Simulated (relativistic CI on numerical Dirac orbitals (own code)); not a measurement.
**Electric-dipole transitions in Th81+**

Method of calculation: Dirac-Coulomb-Breit CI, orbitals from a KLI potential per configuration, QED by a radiative potential, unscaled Slater integrals (own radial code, finite nucleus).

CI space (outside the closed core 1s2): 2s²2p⁵, 2s2p⁶, 2s²2p⁴3s, 2s²2p⁴3p, 2p⁶3s, 2s²2p⁴3d, 2p⁶3p, 2p⁶3d, 2s2p⁵3s, 2s2p⁵3p, 2s2p⁵3d, 2s²2p⁴4s, 2s²2p⁴4p, 2s²2p⁴4d, 2s²2p⁴4f, 2s²2p³3s². Levels of other configurations are missing.

| λ vac (Å) | Lower | Upper | A (s⁻¹) | gf | Branching (%) |
| --- | --- | --- | --- | --- | --- |
| 0.7075 | 2s²2p⁵ ²P°1/2 [2] | 2s²2p⁴3d ²D3/2 [130] | 3.20e+15 | 9.60e-01 | 99.7 |
| 0.7098 | 2s²2p⁵ ²P°3/2 [1] | 2s²2p⁴3d ²D3/2 [55] | 4.23e+15 | 1.28e+00 | 97.3 |
| 0.7101 | 2s²2p⁵ ²P°3/2 [1] | 2s²2p⁴3d ²F5/2 [54] | 3.19e+15 | 1.45e+00 | 99.7 |
| 0.8729 | 2s²2p⁵ ²P°3/2 [1] | 2s²2p⁴3d ²D5/2 [25] | 2.27e+15 | 1.55e+00 | 100.0 |
| 0.8732 | 2s²2p⁵ ²P°1/2 [2] | 2s²2p⁴3d ²P1/2 [63] | 6.76e+15 | 1.55e+00 | 99.7 |
| 0.8736 | 2s²2p⁵ ²P°1/2 [2] | 2s²2p⁴3d ²D3/2 [62] | 6.49e+15 | 2.97e+00 | 99.8 |
| 0.8743 | 2s2p⁶ ²S1/2 [3] | 2s2p⁵3d ²P°3/2 [91] | 4.79e+15 | 2.19e+00 | 96.8 |
| 0.8760 | 2s²2p⁵ ²P°3/2 [1] | 2s²2p⁴3d ²P3/2 [24] | 4.56e+15 | 2.10e+00 | 100.0 |
| 0.8761 | 2s²2p⁵ ²P°3/2 [1] | 2s²2p⁴3d ²D5/2 [23] | 3.93e+15 | 2.71e+00 | 100.0 |
| 0.8791 | 2s2p⁶ ²S1/2 [3] | 2s2p⁵3d ²P°1/2 [88] | 6.51e+15 | 1.51e+00 | 98.2 |
| 2.5099 | 2s²2p⁴3p ⁴D°7/2 [10] | 2s²2p⁴4d ⁴F9/2 [102] | 3.15e+14 | 2.97e+00 | 99.2 |
| 2.5879 | 2s²2p⁴3d ²D3/2 [19] | 2s²2p⁴4f ²F°5/2 [118] | 6.15e+14 | 3.70e+00 | 90.2 |
| 2.5884 | 2s²2p⁴3d ²F7/2 [15] | 2s²2p⁴4f ²G°9/2 [107] | 6.21e+14 | 6.23e+00 | 92.8 |
| 2.5885 | 2s²2p⁴3d ⁴D5/2 [17] | 2s²2p⁴4f ²G°7/2 [108] | 4.74e+14 | 3.81e+00 | 69.4 |
| 2.6835 | 2s²2p⁴3d ²G9/2 [59] | 2s²2p⁴4f ²H°11/2 [188] | 6.37e+14 | 8.25e+00 | 99.6 |
| 2.6861 | 2s²2p⁴3d ²F7/2 [21] | 2s²2p⁴4f ²G°9/2 [113] | 5.61e+14 | 6.07e+00 | 86.3 |
| 2.6866 | 2s²2p⁴3d ⁴F9/2 [20] | 2s²2p⁴4f ⁴G°11/2 [112] | 6.36e+14 | 8.26e+00 | 99.6 |
| 2.6950 | 2s²2p⁴3d ²D5/2 [25] | 2s²2p⁴4f ²F°7/2 [119] | 6.34e+14 | 5.52e+00 | 96.5 |
| 2.7135 | 2s²2p⁴3d ²D5/2 [23] | 2s²2p⁴4f ²F°7/2 [114] | 4.80e+14 | 4.24e+00 | 71.6 |
| 10.433 | 2s²2p⁴3s ⁴P5/2 [4] | 2s²2p⁴3p ⁴D°7/2 [10] | 1.15e+13 | 1.50e+00 | 87.4 |

Terms are leading LS components. Brackets give the number of a level in order of energy, since labels repeat. The list gives strong lines, with weight on those to low levels, without lines whose two gauges differ by over a factor of 2.5, among the lowest 193 of 205 levels, so that lines to higher ones, which can be the strongest, are missing. Levels whose partners in the same complex of configurations lie outside the list can be far off, and so can their lines. Rates are taken at the computed energies, electric ones in the length gauge.

At this charge energies of transitions that change n are usually good to better than 1 %, and those within a shell (Δn = 0) to a few per cent.

LS names give the leading component of a level, which can be under half, so a name can repeat, a term be missing and a line seem to break the LS rules.

Cost: the calculation behind this took 0.91 s on one thread (processor not recorded).
